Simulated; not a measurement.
System: C$_{5}$H$_{12}$O (charge 0, singlet). 
Geometry from a B3LYP-D3(BJ)/def2-TZVP optimisation:
```
C
H 1 1.0948
H 1 1.0953 2 106.79
C 1 1.5209 2 108.32 3 116.25
H 4 1.0998 1 108.50 2 67.18
O 4 1.4329 5 109.04 1 -116.09
H 6 0.9628 4 108.58 5 -63.34
C 4 1.5223 5 109.00 6 -121.19
H 8 1.0917 4 110.28 5 -179.47
H 8 1.0920 9 108.63 4 -121.76
H 8 1.0932 9 108.24 10 -116.63
C 1 1.5262 2 109.63 3 -118.86
H 12 1.0914 1 108.95 2 -178.65
H 12 1.0953 13 106.40 1 -117.47
C 12 1.5258 13 110.01 14 -118.61
H 15 1.0916 12 111.44 13 58.50
H 15 1.0928 16 107.68 12 121.97
H 15 1.0932 16 107.72 17 115.70
```

Quantity: vertical ionisation energy (to the doublet state of charge +1; each state is the SCF solution reached for its spin), in eV. Frozen core in correlated methods unless marked; unrestricted references for open shells; no spin-orbit coupling. No relativistic terms. 

```csv
level,program,vertical ionisation energy (eV)
HF/aug-cc-pVDZ,unnamed code,9.17
r2SCAN/def2-TZVPD,unnamed code,9.65
B3LYP/def2-TZVPD,unnamed code,9.97
BHLYP/def2-TZVPD,unnamed code,10.17
CAM-B3LYP/def2-TZVPD,unnamed code,10.23
B2PLYP/def2-TZVPD,unnamed code,10.25
CCSD/aug-cc-pVTZ,unnamed code,10.40
CCSD(T)/aug-cc-pVDZ,unnamed code,10.30
CCSD(T)/aug-cc-pVTZ,unnamed code,10.43
```
